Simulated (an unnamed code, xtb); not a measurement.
## Ligand exchange: SiH(CH3)(NH2)2 + C2H3N → Si(CH3)(NH2)3 + C2H2

Species: SiH(CH3)(NH2)2, singlet; C2H3N `C#CN`, singlet; Si(CH3)(NH2)3, singlet; C2H2 (acetylene) `C#C`, singlet. The partners trade H for NH2: Si–H and C–NH2 bonds give way to Si–NH2 and C–H.

Shapes, held fixed at every level: PBE0-D4/def2-TZVP. Flexible molecules stand in one conformer, not always the lowest. Programs: unnamed code, xtb 6.7.1. The zero-point and thermal change to 298 K, harmonic and unscaled (PBE0-D4/def2-TZVP), is +3.7 kJ/mol.

```csv
level,kind,ΔH(298 K) (kJ/mol),less CCSD(T)/CBS estimate,core time (sum over the molecules)
GFN1-xTB,semi-empirical,-42.2,+86.2,–
SPW92/def2-TZVPP,LDA,-93.4,+35.0,12 s
PBE0-D4/def2-TZVPP,global hybrid,-104.7,+23.7,24 s
wB97M-V/def2-TZVPP,range-separated hybrid,-119.8,+8.6,73 s
wB97X-V/def2-TZVPP,range-separated hybrid,-113.5,+14.9,52 s
MP2/def2-TZVPP,perturbation theory,-128.2,+0.2,–
CCSD/def2-SVP,coupled cluster or CI,-100.6,+27.8,–
CCSD(T)/def2-TZVPP,coupled cluster or CI,-126.1,+2.3,19 min
CCSD(T)/CBS estimate,coupled cluster or CI,-128.4,0.0,29 min
```

The highest level, CCSD(T)/CBS estimate, gives ΔH(298 K) = -128.4 kJ/mol; the levels span -128.4 to -42.2. GFN1-xTB strays far from the other rows. The column of differences is taken from that level and isn't an error. No measured value is set beside it here. The CBS estimate extrapolates MP2 from def2-TZVPP and def2-QZVPP and adds CCSD(T) − MP2 in the triple-zeta set, cores frozen. Core time is wall time times threads, on shared x86 and Arm servers, and rough.

Timing, for example: PBE0-D4/def2-TZVP vibrational analysis in the unnamed code (4 runs, 4 to 14 atoms), 6 s to 2.9 min each on 2 to 4 threads. Some hosts were shared, and the unnamed code was a development build.
